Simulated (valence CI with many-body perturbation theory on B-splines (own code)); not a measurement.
**Valence orbitals of At LXIV**

Calculated by configuration interaction combined with many-body perturbation theory (CI+MBPT): four valence electrons over a frozen Dirac-Fock core [Ar], radial functions for each j: 7 s, 7 p, 8 d, 6 f, 4 g, 1 h, with the one-electron correlation potential Σ1, the two-electron term Σ2, the three-electron term Σ3, Breit, model QED; selected CI, second order for the rest, scaled by the run's own slope (own B-spline code, finite nucleus).

No measured spectrum was set against this ion. As an estimate, large intervals hold to a few tenths of a per cent, small ones and those within an open d or f shell to about a per cent. Excitations out of the core, of the other parity, are not computed and may begin above about 291 eV (a cautious bound); beyond it only levels of the ground parity were kept, without lifetimes. Only levels of the ground parity were solved; by the run's estimate the other parity begins above the list, which can be wrong where configurations are misplaced.

These are the spectroscopic orbitals of the CI (the correlating ones are not listed), shaped by the core and the other valence electrons. h is the expectation value of the core's Dirac-Fock operator, without the valence repulsion; Σ1 is computed up to l = 3 at one energy for each symmetry, that of its lowest orbital but kept below the first core excitation, so for empty shells it is not the orbital's own correlation shift; Breit and QED include the response of the core.

| Orbital | h (hartree) | Σ1 (cm⁻¹) | Breit (cm⁻¹) | QED (cm⁻¹) | ⟨r⟩ (bohr) |
| --- | --- | --- | --- | --- | --- |
| 4s1/2 | -169.68 | -8911 | 28354 | 22424 | 0.3045 |
| 5s1/2 | -104.37 | -3429 | 13594 | 11038 | 0.4948 |
| 6s1/2 | -70.634 | -1723 | 7414 | 6172 | 0.7328 |
| 4p1/2 | -165.72 | -11576 | 45271 | 2093 | 0.2976 |
| 5p1/2 | -102.4 | -4193 | 22156 | 1059 | 0.4904 |
| 6p1/2 | -69.522 | -2070 | 12156 | 600 | 0.7308 |
| 4p3/2 | -156.1 | -10271 | 24335 | 3601 | 0.3175 |
| 5p3/2 | -97.689 | -3959 | 12154 | 1829 | 0.5151 |
| 6p3/2 | -66.871 | -1998 | 7623 | 1042 | 0.7606 |
| 3d3/2 | -278.4 | -22630 | 54998 | -3340 | 0.1391 |
| 4d3/2 | -150.89 | -11682 | 21218 | -922 | 0.2969 |
| 5d3/2 | -95.16 | -4515 | 10375 | -406 | 0.4997 |
| 3d5/2 | -272.87 | -19492 | 29824 | -409 | 0.1434 |
| 4d5/2 | -148.74 | -10774 | 11473 | 137 | 0.3022 |
| 5d5/2 | -94.081 | -4088 | 5572 | 115 | 0.5061 |
| 4f5/2 | -144.15 | -29794 | 3827 | -824 | 0.2661 |
| 5f5/2 | -91.95 | -11439 | 1669 | -386 | 0.4736 |
| 4f7/2 | -143.33 | -21820 | 650 | -331 | 0.2686 |
| 5f7/2 | -91.512 | -8436 | 412 | -135 | 0.4766 |
| 5g7/2 | -90.254 |  | 367 | -128 | 0.4237 |
| 5g9/2 | -90.037 |  | -23.0 | -1.0 | 0.4254 |

Among the shells of the start configuration 3d4, Σ1 is largest in size for 3d3/2, where it is 0.037 % of h.

Lowest root of each symmetry, sizes in configuration state functions:

```json
{"J": "0", "Parity": "even", "Roots": "5", "Reference": "37", "Variational": "4287", "Second order": "6714", "Change by selected CI (cm⁻¹)": "-14069", "Change by second order (cm⁻¹)": "-1"}
{"J": "1", "Parity": "even", "Roots": "4", "Reference": "93", "Variational": "10626", "Second order": "1410", "Change by selected CI (cm⁻¹)": "-11834", "Change by second order (cm⁻¹)": "-1"}
{"J": "2", "Parity": "even", "Roots": "8", "Reference": "133", "Variational": "16310", "Second order": "1330", "Change by selected CI (cm⁻¹)": "-13861", "Change by second order (cm⁻¹)": "-1"}
{"J": "3", "Parity": "even", "Roots": "6", "Reference": "136", "Variational": "17370", "Second order": "2265", "Change by selected CI (cm⁻¹)": "-14022", "Change by second order (cm⁻¹)": "-2"}
{"J": "4", "Parity": "even", "Roots": "7", "Reference": "121", "Variational": "17292", "Second order": "1704", "Change by selected CI (cm⁻¹)": "-12996", "Change by second order (cm⁻¹)": "-2"}
{"J": "5", "Parity": "even", "Roots": "2", "Reference": "88", "Variational": "13149", "Second order": "2690", "Change by selected CI (cm⁻¹)": "-11462", "Change by second order (cm⁻¹)": "-3"}
{"J": "6", "Parity": "even", "Roots": "2", "Reference": "56", "Variational": "10407", "Second order": "1549", "Change by selected CI (cm⁻¹)": "-11586", "Change by second order (cm⁻¹)": "-2"}
```

Timing: the calculation behind this took 24 s of wall time on one thread of Intel Xeon at 2.3 GHz. The host was shared with other jobs.
